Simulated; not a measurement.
Computed with an electronic-structure code on PBE0-D4/def2-TZVP structures; ΔE is electronic, products minus reactants. CCSD(T)/CBS is the MP2 limit (def2-TZVPP, def2-QZVPP) plus CCSD(T) − MP2 in def2-TZVPP, frozen cores. This one scheme is used for every species. For Ge, Se outer-core shells are correlated without core-valence functions, which leaves a few kJ/mol of doubt a bond. Scalar relativity is left out up to krypton. One conformer a species, not always the lowest.

Consider the ligand exchange at a Ge–C bond: `B[CH2][GeH2][CH3]` + `C[SeH]` → `[CH3][GeH2][Se]C` + `BC`.

```csv
species,CCSD(T)/CBS(def2) energy (Eh)
`B[CH2][GeH2][CH3]`,-2182.42114
`C[SeH]`,-2441.15625
`[CH3][GeH2][Se]C`,-4557.76484
`BC`,-65.83255
```

Problem. Work out ΔE.

Solution. ΔE = (-4557.76484) + (-65.83255) − (-2182.42114) − (-2441.15625) = -0.02000 Eh = -52.5 kJ/mol.

Largest T1 diagnostic among the species: 0.011.

In def2-TZVPP, CCSD(T) changes the Hartree–Fock value by +19.8 kJ/mol (the triples alone add +2.0 kJ/mol) and MP2 changes it by +17.2 kJ/mol.

Wall-clock times of runs on species here (6 to 13 atoms): PBE0-D4/def2-TZVPP single point (4 runs), 1.3 to 8.5 s each on 2 to 4 threads; PBE0-D4/def2-TZVP vibrational analysis (3 runs), 38 s to 7.1 min each on 2 threads. The processor was Arm Neoverse V2 (where recorded). Some hosts were shared, and the program was a development build.
